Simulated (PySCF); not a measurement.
PySCF was given this input:
```python
from pyscf import gto, scf, dft

mol = gto.M(
    atom='''
C    -0.981327   -0.503554    0.403982
C    -0.863967    0.823669   -0.400856
N     0.470173    0.802300   -0.469978
C     1.078358   -0.016662    0.053162
N     0.154593   -0.956634    0.646947
H    -1.846981   -0.924000    0.624279
H    -1.407218    1.469379   -0.639325
H     2.121078   -0.311508   -0.002485
''',
    basis='sto-3g',
    charge=0,
    spin=1,
    verbose=4,
)

mf = dft.UKS(mol)
mf.xc = 'pbe'
mf.kernel()
g = mf.nuc_grad_method()
grad = g.kernel()
```

### Question
Estimate the number of basis functions that PBE/STO-3G, gradient in PySCF returns for this input.

### Answer
28

### Question
Estimate the total energy that PBE/STO-3G, gradient returns for this input.

### Answer
-222.2303 Eh

### Question
What nuclear repulsion energy does PBE/STO-3G, gradient give?

### Answer
158.1895 Eh

### Question
What is the computed HOMO energy (PBE/STO-3G, gradient)?

### Answer
-3.59 eV

These values belong to the state on which the SCF converged, which isn't shown to be the lowest.
